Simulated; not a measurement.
Reaction (substitution at a C–C bond): `C[C@@H]1[O][Ge@@H]1[OH]` + `[SiH3]OBS` → `CSBO[SiH3]` + `[OH][GeH]1[CH2][O]1`

Program: an electronic-structure code. Geometries: PBE0-D4/def2-TZVP. ΔE: electronic, gas phase. CBS: MP2 limit from def2 TZ/QZ plus the TZ coupled-cluster correction, frozen cores. DFT in def2-TZVPP. B3LYP here is the variant with VWN-RPA as its local correlation; programs differ in this. For Ge outer-core shells are correlated without core-valence functions, which leaves a few kJ/mol of doubt a bond. Scalar relativity is left out up to krypton. One conformer a species, not always the lowest.

Task: Is it downhill or uphill in electronic energy at CCSD(T)/CBS, and by how much? (Estimate.)

Result: the program gave: Uphill: ΔE = +31.1 kJ/mol.

Task: What do these levels give: PBE0-D4, B3LYP-D4, ωB97M-V, B2PLYP, B3LYP, HF/def2-TZVPP, SCS-MP2/def2-TZVPP, CCSD(T)/def2-TZVPP, MP2/def2-QZVPP, SCS-MP2/def2-QZVPP, MP2/CBS(def2), CCSD/CBS(def2)? (Best estimate.)

Result: the program gave: PBE0-D4 28.9, B3LYP-D4 29.8, ωB97M-V 29.5, B2PLYP 29.8, B3LYP 28.6, HF/def2-TZVPP 30.9, SCS-MP2/def2-TZVPP 30.8, CCSD(T)/def2-TZVPP 32.0, MP2/def2-QZVPP 30.8, SCS-MP2/def2-QZVPP 30.1, MP2/CBS(def2) 30.6, CCSD/CBS(def2) 31.6 kJ/mol.

Largest T1 diagnostic among the species: 0.014.

Wall-clock times of runs on species here (8 to 12 atoms): PBE0-D4/def2-TZVPP single point (4 runs), 3.1 to 3.9 s each; CCSD(T)/def2-TZVPP single point (4 runs), 59 s to 4.5 min each. They ran on 2 to 4 threads of Arm Neoverse V1 or Arm Neoverse V2 (where recorded). Some hosts were shared, and the program was a development build.
